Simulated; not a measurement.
Reaction: H2Se (SMILES [SeH2]) → H2Se+ (parent SMILES [SeH2], doublet) + e-
Each species at its own B3LYP-D3(BJ)/def2-TZVP minimum.

Total energies in hartree. Open shells are spin-unrestricted; no spin-orbit coupling. Cores are frozen in correlated methods (noble-gas shells, and filled d and f shells in the p block). No relativity. The spin of H2Se+ (parent SMILES [SeH2], doublet) was assumed, and the state is the lowest solution found for it.

```tsv
species	HF/cc-pVTZ	CCSD(T)/cc-pVTZ	HF/cc-pVQZ	CCSD(T)/cc-pVQZ	CCSD(T)/cc-pV5Z	CCSDT(Q)/cc-pV5Z
1: H2Se (selane, SMILES [SeH2])	-2401.04843	-2401.24642	-2401.05216	-2401.26426	-2401.26930	-2401.27022
2: H2Se+ (parent SMILES [SeH2], doublet)	-2400.72708	-2400.88959	-2400.73068	-2400.90340	-2400.90720	-2400.90804
```

**Question.** Work out the adiabatic ionisation energy (0 K, harmonic B3LYP-D3(BJ) zero-point energies) in eV: take Hartree-Fock from cc-pVQZ, extrapolate the CCSD(T) correlation energy as X^-3 (X = 3, 4), and add CCSDT(Q) - CCSD(T) in cc-pV5Z. The further terms named in the bracket sum to -0.00041 hartree. 1 hartree = 27.211 eV.

**Answer.** 
Species 1: correlation (64·(-0.21210) - 27·(-0.19799))/37 = -0.22240; step -0.00092; E1 = -2401.05216 + (-0.22240) + (-0.00092) = -2401.27548
Species 2: correlation (64·(-0.17272) - 27·(-0.16251))/37 = -0.18017; step -0.00084; E2 = -2400.73068 + (-0.18017) + (-0.00084) = -2400.91169
-1·E1 +1·E2 -0.00041 = 0.36338 hartree = 9.89 eV.
